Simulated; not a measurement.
Values are calculated unless marked as measured or tabulated.
The silicon ion Si2+, configuration [He] 2s2 2p5 3s2 4f1 (not the ground configuration).

Code: a radial shooting solver on a logarithmic mesh with Libxc functionals. Model: non-relativistic Kohn-Sham, RPBE, spin-polarised, spherical densities, point nucleus; open shells are filled with parallel spins first.

Energy parts (eV):
part                      energy
total                  -7723.845
kinetic                 7714.270
electron-nucleus      -17901.013
Hartree                 2983.436
exchange-correlation    -520.538

Orbitals (lengths in bohr, moments of r in powers of bohr):
1s up: occ. 1; eigenvalue (eV) -1845.012; <1/r> 13.58; <r^4> 0.0007249; <r> 0.1116
1s down: occ. 1; eigenvalue (eV) -1843.467; <1/r> 13.59; <r^4> 0.0007219; <r> 0.1115
2s up: occ. 1; eigenvalue (eV) -190.7895; <1/r> 2.654; <r^4> 0.2357; <r> 0.5514
2s down: occ. 1; eigenvalue (eV) -187.6298; <1/r> 2.639; <r^4> 0.2415; <r> 0.5541
2p up: occ. 3; eigenvalue (eV) -148.7881; <1/r> 2.558; <r^4> 0.2255; <r> 0.5103
2p down: occ. 2; eigenvalue (eV) -145.2235; <1/r> 2.542; <r^4> 0.2350; <r> 0.5145
3s up: occ. 1; eigenvalue (eV) -38.7236; <1/r> 0.7908; <r^4> 18.41; <r> 1.740
3s down: occ. 1; eigenvalue (eV) -38.3415; <1/r> 0.7860; <r^4> 18.98; <r> 1.751
4f up: occ. 1; eigenvalue (eV) -6.4943; <1/r> 0.1984; <r^4> 1914; <r> 5.694

The highest occupied level is 4f up at -6.494 eV. Virial ratio -V/T = 2.00124. The electron density at the nucleus is 1786 e/bohr^3. The density falls to 0.001 e/bohr^3 at r = 3.77 bohr. Spin moment in Bohr magnetons: 2. Summed over all electrons, <r^2> = 45.40 bohr^2, which gives a Langevin (diamagnetic) susceptibility term of -36 x 10^-6 cm^3/mol.

Time and hardware: the run behind this needed 0.16 s (wall time) on one thread (processor not recorded).
